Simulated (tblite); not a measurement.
Computed values, GFN2-xTB/tblite, gas phase, harmonic and unscaled. Errors from tens to a few hundred cm⁻¹ against measured bands are possible. Modes of hydrogen on silicon can be 10 to 20 % off. One conformer each. Thermal functions are those of the rigid rotor and harmonic oscillator, without mixing of conformers.

Question: Order these by their zero-point energy, highest first (kcal/mol).
A. `C1C[C@@]2(Cl)C=C[C@@H]1C2`
B. `F[C@@H]1CC[C@H](F)[SiH2]1`
C. `C1[SiH2][C@H]1CC(F)F`
D. `C=C=C[SiH](Cl)Cl`
E. `C=C(Cl)[Si@@H]1C[C@@H]1N(C)C`
F. `Cc1n[nH]nc1C=C`

Answer: E (103.1), A (88.4), F (73.4), B (69.3), C (68.3), D (35.3).

| SMILES | atoms | mass (u) | symmetry number | modes under 300 cm⁻¹ | ZPE (kcal/mol) | S translation (cal/(mol K)) | S rotation | S vibration | S | Cp |
| --- | --- | --- | --- | --- | --- | --- | --- | --- | --- | --- |
| C=C(Cl)[Si@@H]1C[C@@H]1N(C)C | 21 | 161.04 | 1 | 9 | 103.1 | 43.7 | 31.7 | 61.4 | 136.8 | 64.8 |
| Cl[C@@]12C=C[C@@H](CC1)C2 | 17 | 128.04 | 1 | 3 | 88.4 | 43.0 | 29.8 | 27.1 | 99.9 | 47.9 |
| C=Cc1n[nH]nc1C | 15 | 109.06 | 1 | 6 | 73.4 | 42.6 | 29.6 | 33.5 | 105.6 | 44.7 |
| F[C@@H]1CC[C@H](F)[SiH2]1 | 15 | 122.04 | 1 | 4 | 69.3 | 42.9 | 29.7 | 33.6 | 106.2 | 46.7 |
| FC(F)C[C@H]1C[SiH2]1 | 15 | 122.04 | 1 | 4 | 68.3 | 42.9 | 30.0 | 38.0 | 110.9 | 47.7 |
| C=C=C[SiH](Cl)Cl | 10 | 137.95 | 1 | 5 | 35.3 | 43.3 | 30.6 | 36.6 | 110.5 | 37.1 |

Entropies and Cp are for 500 K and 1 bar.

Timing: 6 timed runs behind this (GFN2-xTB harmonic vibrations; inputs of 10 to 21 atoms) needed 0.32 to 4.9 s of wall time each (median 0.6 s), on one thread of various AMD EPYC, Arm Neoverse and Intel Xeon processors. The hosts were shared, so the times are rough.
